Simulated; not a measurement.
Results of a calculation; reference values are marked as such.
Charge is removed step by step from the 6s down level of neutral polonium, starting from [Xe] 4f14 5d10 6s(up 1, down 1) 6p4. Level of theory: scalar-relativistic Kohn-Sham, BLYP, spin-polarised, spherical densities, finite nucleus; open shells are filled with parallel spins first (spin-orbit coupling, left out, can overturn this in heavy ions); Fermi nuclear charge, rms radius 5.5628 fm (a radial shooting solver on a logarithmic mesh with Libxc functionals).

removed (e)  E - E(0) (eV)  eigenvalue (eV)  E minus straight line (eV)
0                    0.000          -16.243                       0.000
0.25                 4.314          -18.293                      -0.801
0.5                  9.151          -20.422                      -1.080
0.75                14.528          -22.620                      -0.819
1                   20.462          -24.878                       0.000

Removing the whole electron costs 20.462 eV by Delta-SCF, against 16.243 eV from minus the eigenvalue at the starting occupation. Slater's transition state (half an electron removed) gives 20.422 eV. Integrating minus the eigenvalue over the occupation (Janak's theorem) gives 20.468 eV. In this scalar-relativistic scheme the density is built from large components alone, so the theorem holds only approximately. The mean slope of the eigenvalue, de/dn, is 8.64 eV per electron.

Run times: 5 timed runs behind this took 0.36 to 0.55 s of wall time each (median 0.39 s), on one thread (processor not recorded).
